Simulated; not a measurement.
`Cc1ccccc1N` → `Cc1cccc(C)n1`  (isomerisation)

Program: an electronic-structure code. Geometries: PBE0-D4/def2-TZVP. ΔE: electronic, gas phase. CBS: MP2 limit from def2 TZ/QZ plus the TZ coupled-cluster correction, frozen cores. DFT in def2-TZVPP. One conformer a species, not always the lowest.

`Cc1ccccc1N`:

```xyz
17

C    -0.252    1.954    0.801
C    -0.269    0.637    0.092
C    -1.245    0.334   -0.846
C    -1.266   -0.878   -1.519
C    -0.283   -1.816   -1.245
C     0.700   -1.540   -0.311
C     0.720   -0.321    0.365
N     1.743   -0.029    1.256
H    -0.379    1.838    1.884
H    -1.059    2.596    0.448
H     0.694    2.482    0.642
H    -2.009    1.077   -1.054
H    -2.040   -1.087   -2.248
H    -0.279   -2.771   -1.758
H     1.469   -2.276   -0.098
H     2.239   -0.830    1.612
H     1.516    0.631    1.981
```

`Cc1cccc(C)n1`:

Cartesian coordinates in Å:
```
C 0.584 2.486 -0.560
C 0.503 1.021 -0.265
C 1.644 0.224 -0.269
C 1.516 -1.124 0.008
C 0.261 -1.637 0.279
C -0.832 -0.776 0.264
C -2.213 -1.278 0.552
N -0.705 0.523 -0.003
H 1.250 2.993 0.143
H -0.407 2.931 -0.489
H 0.978 2.663 -1.565
H 2.612 0.661 -0.486
H 2.387 -1.770 0.012
H 0.123 -2.689 0.500
H -2.925 -0.457 0.481
H -2.503 -2.059 -0.156
H -2.273 -1.710 1.555
```

CCSD(T)/CBS gives +11.9 kJ/mol.

Another level gave +14.6 kJ/mol. Which?
A. BHLYP/def2-TZVPP
B. HF/def2-TZVPP
C. LDA (SPW92)/def2-TZVPP
D. PBE-D4/def2-TZVPP

D. PBE-D4 14.6, BHLYP 8.0, HF/def2-TZVPP -3.3, LDA (SPW92) 26.7 kJ/mol.

Largest T1 diagnostic among the species: 0.012.

In def2-TZVPP, CCSD(T) changes the Hartree–Fock value by +10.4 kJ/mol (the triples alone add −0.1 kJ/mol) and MP2 changes it by +17.2 kJ/mol. Leaving LDA and LC-ωPBE aside and taking each functional with its dispersion term where it has one, the values, not all of them listed here, spread over 9.2 kJ/mol, from ωB97X-V to r2SCAN0-D4. LDA lies +14.1 kJ/mol from PBE without D4. At CCSD(T), def2-SVP lies −15.8 kJ/mol from the extrapolated value and def2-TZVPP −4.7 kJ/mol.

CCSD(T)/CBS has its own doubt, a few kJ/mol and more with outer-core shells, so smaller differences from it don't rank the levels.

Wall-clock times of runs on species here (17 atoms): PBE-D4/def2-TZVPP single point (2 runs), 4.7 to 6 s each; PBE0-D4/def2-TZVPP single point (2 runs), 5.5 to 6 s each; LC-wPBE/def2-TZVPP single point (2 runs), 7 to 9 s each; CCSD(T)/def2-SVP single point (2 runs), 6.5 to 14 s each; PBE0-D4/def2-TZVP relaxation (2 runs), 19 to 28 s each; CCSD(T)/def2-TZVPP single point (2 runs), 23 to 33 s each. They ran on one NVIDIA H100 GPU, with 2 threads of AMD EPYC 7R13. The hosts and some GPUs were shared with other jobs. The program was a development build.
